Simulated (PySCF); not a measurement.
Cartesian coordinates in Å; atom numbers follow the order of the lines, from 1:
```xyz
11

Ni   -0.011   -0.006   -0.611
P     0.021   -0.013    1.590
H     0.647    1.043    2.308
H     0.643   -1.072    2.306
H    -1.188   -0.010    2.339
C     1.696   -0.015   -1.146
O     2.780   -0.023   -1.505
C    -0.849    1.489   -1.130
O    -1.371    2.439   -1.486
C    -0.868   -1.487   -1.136
O    -1.401   -2.430   -1.499
```

[PySCF 2.14.0 with density-fitted response routines: coordinates at the PBE0-D3(BJ)/def2-SVP level; NMR shieldings at B3LYP/pcSseg-1 (pcSseg-2 on Ni)/GIAO; no solvent; no relativistic terms; rapidly exchanging positions averaged; single conformer]

Scale: TMS for $^{13}$C, $^{1}$H; $^{61}$Ni against Ni(CO)4; H3PO4 for $^{31}$P; $^{17}$O against H2O (reference shieldings calculated alike).

| atoms | nucleus | count | δ (ppm) |
| --- | --- | --- | --- |
| P2 | $^{31}$P | 1 | -192.4 |
| O7/O9/O11 | $^{17}$O | 3 | ? |
| C6/C8/C10 | $^{13}$C | 3 | 207.8 |
| H3/H4/H5 | $^{1}$H | 3 | 3.45 |
| Ni1 | $^{61}$Ni | 1 | ? |

Complete the table.

## Answers


- Ni1: -84 ppm, Ni bonded to 3 C, P
- O7/O9/O11: 408.7 ppm, oxygen bonded to C

Shifts are as computed, not scaled to solution data. Of 1309 compounds with measured shifts, 239 miss one by over three times the rms of a fit or turn the order of signals round; such compounds aren't used in these exercises. Unscaled 17O shifts of doubly bonded oxygen tend to come out too high, by tens of ppm or more. Experimental scales use liquid or dissolved standards, which lie at an offset from isolated H2O (liquid H2O: subtract about 36 ppm) and H3PO4.

The B3LYP/pcSseg-1 Ni:pcSseg-2 NMR shielding run behind this (11 atoms in its input) took 49 s on one thread of Arm Neoverse V2, with a peak memory of 1.1 GiB. The host was shared with other jobs.
